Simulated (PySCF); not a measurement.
An unknown gives this computed stick spectrum. The calculation used TDDFT B3LYP/def2-SVPD, vertical, gas phase, core orbitals frozen in the response in PySCF. Geometries: PBE0-D3(BJ)/def2-SVP, one conformer each.

```json
{"state": "S1", "λ (nm)": "191.3", "f": "0.0029"}
{"state": "S2", "λ (nm)": "189.1", "f": "0.0061"}
{"state": "S3", "λ (nm)": "185.7", "f": "0.0022"}
{"state": "S4", "λ (nm)": "183.9", "f": "0.0040"}
{"state": "S5", "λ (nm)": "176.4", "f": "0.0057"}
{"state": "S6", "λ (nm)": "174.5", "f": "0.0003"}
{"state": "S7", "λ (nm)": "172.3", "f": "0.014"}
{"state": "S8", "λ (nm)": "170.9", "f": "0.019"}
{"state": "S9", "λ (nm)": "168.4", "f": "0.0032"}
{"state": "S10", "λ (nm)": "167.2", "f": "0.010"}
```

Orbital energies (eV): HOMO-3 -8.82, HOMO-2 -7.82, HOMO-1 -7.62, HOMO -7.11, LUMO 0.35, LUMO+1 0.69, LUMO+2 0.78.

Question: Which candidate is it? All have the formula C6H8O.
A. `C1C=CC(CO)C=1`
B. `C#CCCC(C)=O`
C. `C#CC[C@@H]1CCO1`

Answer: C. Its S1, at 6.48 eV, is the highest among the candidates; the nearest of the others has S1 at 4.78 eV. S1 is HOMO→LUMO (37%), HOMO-1→LUMO (16%), HOMO-1→LUMO+2 (14%). Löwdin shares by element: HOMO oxygen 47%, carbon 24% or more (atoms not listed hold the other 29%); LUMO carbon 46% or more (atoms not listed hold the other 54%). At the same level the other candidates give, for their lowest levels:
- `C#CCCC(C)=O`: 278 nm (f 0.000); 210 nm (f 0.001); 207 nm (f 0.000); 193 nm (f 0.044); 189 nm (f 0.000); T1 3.90 eV; HOMO -7.17, LUMO -0.94 eV
- `OCC1C=CC=C1`: 259 nm (f 0.054); 225 nm (f 0.011); 205 nm (f 0.012); 193 nm (f 0.010); 191 nm (f 0.025); T1 3.00 eV; HOMO -6.39, LUMO -1.17 eV

The values belong to the conformer `[CH:1]#[C:2][CH2:3][C@@H:4]1[CH2:5][CH2:6][O:7]1`: C2–C3–C4–C5 -72°.
Triplets come from the Tamm–Dancoff approximation.

Time and hardware: 3 timed runs behind this (TDDFT B3LYP/def2-SVPD; inputs of 15 atoms) took 60 s to 2.6 min of wall time each, on one thread (processor not recorded).
